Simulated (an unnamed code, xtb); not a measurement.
One start relaxed at several levels (xtb for GFN2-xTB, else the unnamed code in def2-TZVP; correlated levels with the program's default frozen cores; the unnamed code runs restricted): CH7NSi (intended: SMILES NC[SiH3]), every atom displaced at random, sigma 0.10 A.

```xyz
10

N     -0.5728     1.1128    -0.5409
C      0.2966     0.1753    -0.6714
Si     0.0893    -0.7840     1.1331
H     -0.3805     1.7838    -1.4668
H     -1.5411     0.8666    -0.6295
H      0.1589    -0.5325    -1.3344
H      1.4536     0.3652    -0.7005
H      1.1119    -1.9400     0.9452
H     -1.1698    -1.2606     1.0860
H      0.5539     0.2133     2.1791
```
Charge 0, spin multiplicity 1.

MP2 started from a stationary point reached with PBE/def2-TZVP. Bonds are judged by distance (1.2 times the sum of covalent radii, 1.32 for bridging hydrogen, 1.5 where pieces are held stiffly; atoms across a flat four-ring of two O, N, S or halogen bridges, and doubly bridged s-block atoms, are not joined).

```
level     first stationary point  lowering from it (kcal/mol)  final structure  point group  C–N bonds (Å)  C–Si bonds (Å)   C–H bonds (Å)  lowest mode (cm⁻¹)  rough cost (core-s, shared machine)
--------  ----------------------  ---------------------------  ---------------  -----------  -------------  --------------  --------------  ------------------  -----------------------------------
GFN2-xTB                 minimum                          0.0       same bonds           C1          1.458           1.906  1.093 to 1.102                 122                                    -
PBE                      minimum                          0.0       same bonds           C1          1.471           1.896  1.103 to 1.110                 152                                  100
PBE0                     minimum                          0.0       same bonds           C1          1.458           1.884  1.095 to 1.102                 156                                  200
MP2                      minimum                          0.0       same bonds           C1              ?               ?               ?                   ?       400 (from a pre-relaxed start)
```

Task: Estimate the withheld MP2 entries.

Result: 
- MP2, C–N bonds (Å): 1.470
- MP2, C–Si bonds (Å): 1.885
- MP2, C–H bonds (Å): 1.094 to 1.099
- MP2, lowest mode (cm⁻¹): 169
